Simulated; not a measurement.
The numbers below are computed, except where a source is named.
Task: Cf+, 97 electrons, occupied as [Hg] 5f10 6p5 7s2 (not the ground configuration). Level of theory: scalar-relativistic Kohn-Sham, TASK exchange with Perdew-Wang LDA correlation, spin-unpolarised, spherical densities, finite nucleus; meta-GGA in the generalised Kohn-Sham scheme; Fermi nuclear charge, rms radius 5.84 fm (estimated from 0.836 A^(1/3) + 0.57 fm) (a radial shooting solver on a logarithmic mesh with Libxc functionals). Some entries of the table are withheld. Estimate them.

| orbital | occ. | eigenvalue (eV) | r(max) (bohr) |
|---|---|---|---|
| 1s | 2 | -135661.4 | 0.007212 |
| 2s | 2 | -26057.57 | (1) |
| 2p | 6 | -21141.93 | 0.03806 |
| 3s | 2 | -6736.967 | 0.1243 |
| 3p | 6 | -5389.265 | 0.1286 |
| 3d | 10 | -4326.923 | 0.1055 |
| 4s | 2 | -1795.391 | 0.2759 |
| 4p | 6 | -1354.637 | (2) |
| 4d | 10 | -948.4277 | 0.3004 |
| 4f | 14 | -531.7370 | 0.2578 |
| 5s | 2 | -420.4100 | 0.5647 |
| 5p | 6 | -279.5429 | 0.6306 |
| 5d | 10 | -141.0295 | 0.7046 |
| 6s | 2 | -70.3645 | 1.189 |
| 6p | 5 | -36.2971 | 1.433 |
| 5f | 10 | (3) | 0.8672 |
| 7s | 2 | -10.9167 | 3.088 |

Result: 
(1) 2s r(max) (bohr): 0.04370
(2) 4p r(max) (bohr): 0.2979
(3) 5f eigenvalue (eV): -14.6929

Cost: the run behind this needed 0.21 s (wall time) on one thread (processor not recorded).
